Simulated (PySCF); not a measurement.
A survey of $^{15}$N NMR shifts

In vacuum, one conformer, rapidly exchanging positions averaged, non-relativistic. GFN2-xTB geometry; PBE0/pcSseg-1 with gauge-including orbitals; PySCF 2.14.0 with density-fitted response routines.

Shieldings were converted by a linear fit to measured shifts: $^{15}$N (scatter 6.3 ppm rms vs CH3NO2, solution or neat liquid). A few per cent of atoms miss by over 2 rms, more outside the fitted compound classes.

Give the $^{15}$N shifts of `CCCCn1cccn1`, `C=C[C@H]1C=NN(CC)C1`, `CCN[C@@H](C)C(F)F`, `C=NC[SiH2][SiH](O)O`, `CCN(NC)[Si](C)(C)C`, `C=CN1CCC(CC)=N1`, `CCN(CC(C)C)N[SiH3]`.

Answers


```json
{"compound": "[CH3:1][CH2:2][CH2:3][CH2:4][n:5]1[cH:6][cH:7][cH:8][n:9]1", "environment": "N9: pyridine-type nitrogen of an azole", "δ (ppm)": "-71.7"}
{"compound": "[CH3:1][CH2:2][CH2:3][CH2:4][n:5]1[cH:6][cH:7][cH:8][n:9]1", "environment": "N5: pyrrole-type ring nitrogen", "δ (ppm)": "-173.0"}
{"compound": "[CH2:1]=[CH:2][C@H:3]1[CH:4]=[N:5][N:6]([CH2:7][CH3:8])[CH2:9]1", "environment": "N5: imine nitrogen", "δ (ppm)": "-32.3"}
{"compound": "[CH2:1]=[CH:2][C@H:3]1[CH:4]=[N:5][N:6]([CH2:7][CH3:8])[CH2:9]1", "environment": "N6: nitrogen bonded to O or N", "δ (ppm)": "-255.8"}
{"compound": "CCN[C@@H](C)C(F)F", "environment": "amine nitrogen", "δ (ppm)": "-332.5"}
{"compound": "C=NC[SiH2][SiH](O)O", "environment": "imine nitrogen", "δ (ppm)": "-32.9"}
{"compound": "[CH3:1][CH2:2][N:3]([NH:4][CH3:5])[Si:6]([CH3:7])([CH3:8])[CH3:9]", "environment": "N3: nitrogen bonded to O or N", "δ (ppm)": "-305.7"}
{"compound": "[CH3:1][CH2:2][N:3]([NH:4][CH3:5])[Si:6]([CH3:7])([CH3:8])[CH3:9]", "environment": "N4: nitrogen bonded to O or N", "δ (ppm)": "-324.4"}
{"compound": "[CH2:1]=[CH:2][N:3]1[CH2:4][CH2:5][C:6]([CH2:7][CH3:8])=[N:9]1", "environment": "N9: imine nitrogen", "δ (ppm)": "-54.7"}
{"compound": "[CH2:1]=[CH:2][N:3]1[CH2:4][CH2:5][C:6]([CH2:7][CH3:8])=[N:9]1", "environment": "N3: nitrogen bonded to O or N", "δ (ppm)": "-227.3"}
{"compound": "[CH3:1][CH2:2][N:3]([CH2:4][CH:5]([CH3:6])[CH3:7])[NH:8][SiH3:9]", "environment": "N3: nitrogen bonded to O or N", "δ (ppm)": "-296.3"}
{"compound": "[CH3:1][CH2:2][N:3]([CH2:4][CH:5]([CH3:6])[CH3:7])[NH:8][SiH3:9]", "environment": "N8: nitrogen bonded to O or N", "δ (ppm)": "-323.3"}
```

Timing: 7 timed runs behind this (PBE0/pcSseg-1 NMR shielding; inputs of 16 to 27 atoms) took 20 s to 2.1 min of wall time each (median 37 s), on one thread of various Arm Neoverse and Intel Xeon processors (where recorded). Some hosts were shared with other jobs.
